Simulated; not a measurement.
**Nudged elastic band run: BrFGeH4**

Input:

```yaml
crystal:
  periodic: [false, false, false]
  atoms:
    - { symbol: Ge, position_ang: [0.273514, 0.0, -0.204606] }
    - { symbol: F, position_ang: [-0.025158, 0.0, 1.558585] }
    - { symbol: H, position_ang: [1.814324, 0.0, -0.333409] }
    - { symbol: H, position_ang: [-0.372233, 1.294113, -0.748081] }
    - { symbol: H, position_ang: [-0.372233, -1.294113, -0.748081] }
    - { symbol: Br, position_ang: [-3.256859, 0.0, 1.833601] }
    - { symbol: H, position_ang: [-1.807856, 0.0, 1.95169] }
basis:
  gaussian: { orbitals: def2-SVP }
hamiltonian:
  xc: pbe
neb:
  order_check: false
  images: 5
  f_tol: 0.03
  max_iterations: 60
  final_atoms:
    - { symbol: Ge, position_ang: [-0.40921701, -9.157e-05, -0.53276893] }
    - { symbol: F, position_ang: [0.05083959, 2.027e-05, 2.88315099] }
    - { symbol: H, position_ang: [0.75294016, -0.00015348, 0.47473455] }
    - { symbol: H, position_ang: [-0.470133, 1.27918193, -1.3978645] }
    - { symbol: H, position_ang: [-0.47002064, -1.27913508, -1.39821552] }
    - { symbol: Br, position_ang: [-2.38107608, -0.00034349, 0.76166957] }
    - { symbol: H, position_ang: [-0.81983403, 0.00052141, 2.51899285] }
  initial_path:
    images:
      - { positions_ang: [[0.273514, 0.0, -0.204606], [-0.025158, 0.0, 1.558585], [1.814324, 0.0, -0.333409], [-0.372233, 1.294113, -0.748081], [-0.372233, -1.294113, -0.748081], [-3.256859, 0.0, 1.833601], [-1.807856, 0.0, 1.95169]] }
      - { positions_ang: [[0.18662601, 0.0, -0.13141829], [-0.03117113, 0.0, 1.72045109], [1.70559763, 0.0, -0.37583664], [-0.48236188, 1.284342, -0.67245435], [-0.48236188, -1.284342, -0.67245435], [-3.02856599, 0.0, 1.48749686], [-1.61426376, 0.0, 1.95391469]] }
      - { positions_ang: [[0.09973802, 0.0, -0.05823058], [-0.03718427, 0.0, 1.88231718], [1.59687126, 0.0, -0.41826429], [-0.59249075, 1.274571, -0.59682771], [-0.59249075, -1.274571, -0.59682771], [-2.80027298, 0.0, 1.14139272], [-1.42067152, 0.0, 1.95613939]] }
      - { positions_ang: [[0.01285002, 0.0, 0.01495714], [-0.0431974, 0.0, 2.04418327], [1.4881449, 0.0, -0.46069193], [-0.70261963, 1.2648, -0.52120106], [-0.70261963, -1.2648, -0.52120106], [-2.57197997, 0.0, 0.79528857], [-1.22707929, 0.0, 1.95836408]] }
      - { positions_ang: [[-0.12783899, -3.052e-05, -0.16761822], [-0.01185174, 6.76e-06, 2.32383917], [1.24307665, -5.116e-05, -0.14888311], [-0.62512409, 1.26959398, -0.81342221], [-0.62508663, -1.26957836, -0.81353922], [-2.50834534, -0.0001145, 0.78408224], [-1.09133087, 0.0001738, 2.14524034]] }
      - { positions_ang: [[-0.268528, -6.105e-05, -0.35019358], [0.01949393, 1.352e-05, 2.60349508], [0.99800841, -0.00010232, 0.16292572], [-0.54762854, 1.27438796, -1.10564335], [-0.54755363, -1.27435672, -1.10587737], [-2.44471071, -0.00022899, 0.7728759], [-0.95558245, 0.00034761, 2.33211659]] }
      - { positions_ang: [[-0.40921701, -9.157e-05, -0.53276893], [0.05083959, 2.027e-05, 2.88315099], [0.75294016, -0.00015348, 0.47473455], [-0.470133, 1.27918193, -1.3978645], [-0.47002064, -1.27913508, -1.39821552], [-2.38107608, -0.00034349, 0.76166957], [-0.81983403, 0.00052141, 2.51899285]] }
```

Launched with:

```bash
$ dft run input.yaml --threads 2 --pin off --max-ram 3072MiB --backend cpu --events-out ev --progress --plain --runs-dir out
```

Output, in part (warnings, iteration lines, the closing report on the highest movable image, with atoms numbered from 0):

```
NEB end point (image 0): max|allowed force component| = 1.536e-2 eV/Å (the criterion of neb.relax_end_points is 1.000e-2)
NEB end point (image 6): max|allowed force component| = 2.410e-2 eV/Å (the criterion of neb.relax_end_points is 1.000e-2)
NEB iter   1: max|band force component| = 4.447e0 eV/Å  barrier→ = 1.5083 eV  barrier← = 1.5617 eV  Δτ_max = 0.2000 Å  (178 SCF iters)
NEB iter   2: max|band force component| = 1.421e0 eV/Å  barrier→ = 1.0198 eV  barrier← = 1.0733 eV  Δτ_max = 0.2000 Å  (137 SCF iters)
NEB iter   3: max|band force component| = 8.461e-1 eV/Å  barrier→ = 0.7884 eV  barrier← = 0.8418 eV  Δτ_max = 0.1541 Å  (136 SCF iters)
NEB iter   4: max|band force component| = 6.732e-1 eV/Å  barrier→ = 0.7846 eV  barrier← = 0.8380 eV  Δτ_max = 0.0393 Å  (134 SCF iters)
NEB iter   5: max|band force component| = 3.364e-1 eV/Å  barrier→ = 0.7671 eV  barrier← = 0.8205 eV  CI = image 3  Δτ_max = 0.0503 Å  (129 SCF iters)
NEB iter   6: max|band force component| = 1.448e-1 eV/Å  barrier→ = 0.7480 eV  barrier← = 0.8014 eV  CI = image 3  Δτ_max = 0.0119 Å  (129 SCF iters)
NEB iter   7: max|band force component| = 6.591e-2 eV/Å  barrier→ = 0.7460 eV  barrier← = 0.7994 eV  CI = image 3  Δτ_max = 0.0095 Å  (123 SCF iters)
NEB iter   8: max|band force component| = 1.754e-2 eV/Å  barrier→ = 0.7457 eV  barrier← = 0.7992 eV  CI = image 3  Δτ_max = 0.0000 Å  (234 SCF iters)
Total energy: -129306.84340466 eV, -4751.9388477946 hartree
Atom 0 at    -0.177407    -0.000004    -0.152473 Å, force    -0.000062    -0.000023     0.007505 eV/Å
Atom 1 at    -0.016857     0.000001     1.951284 Å, force    -0.000031     0.000071    -0.010734 eV/Å
Atom 2 at     1.371005    -0.000014     0.005869 Å, force     0.001969    -0.000003    -0.005804 eV/Å
Atom 3 at    -0.607591     1.327656    -0.810505 Å, force     0.001274    -0.000678    -0.000425 eV/Å
Atom 4 at    -0.607600    -1.327646    -0.810539 Å, force     0.001280     0.000680    -0.000431 eV/Å
Atom 5 at    -2.634225    -0.000030     1.091742 Å, force    -0.000644     0.000037    -0.005571 eV/Å
Atom 6 at    -1.073825     0.000036     2.034322 Å, force    -0.003786    -0.000084     0.015461 eV/Å
Dipole moment:     0.392402     0.000014    -0.266243 e Å
```

It converged. A vibrational analysis at the climbing image gives one clearly imaginary mode, 224i cm⁻¹: a first-order saddle point. The orbitals stay closed-shell, which can raise the energy where a bond breaks towards radicals; this wasn't checked here.

Final band (atoms are numbered from 1 in the order of the input):

| image | path coordinate (Å) | energy (eV) | Ge1–F2 (Å) | Br6–H7 (Å) | Ge1–Br6 (Å) |
| --- | --- | --- | --- | --- | --- |
| 0 | 0.00 | 0.00 | 1.79 | 1.45 | 4.08 |
| 1 | 0.56 | 0.03 | 1.80 | 1.46 | 3.60 |
| 2 | 1.12 | 0.35 | 1.86 | 1.53 | 3.10 |
| 3 | 1.68 | 0.75 | 2.11 | 1.82 | 2.75 |
| 4 | 2.25 | 0.50 | 2.53 | 2.01 | 2.50 |
| 5 | 2.81 | 0.11 | 2.99 | 2.15 | 2.39 |
| 6 | 3.38 | -0.05 | 3.45 | 2.35 | 2.36 |

The run took 58 s on 2 threads of Intel(R) Xeon(R) Platinum 8259CL CPU @ 2.50GHz (Skylake/Cascade Lake), on a shared host, peak memory 0.17 GiB.
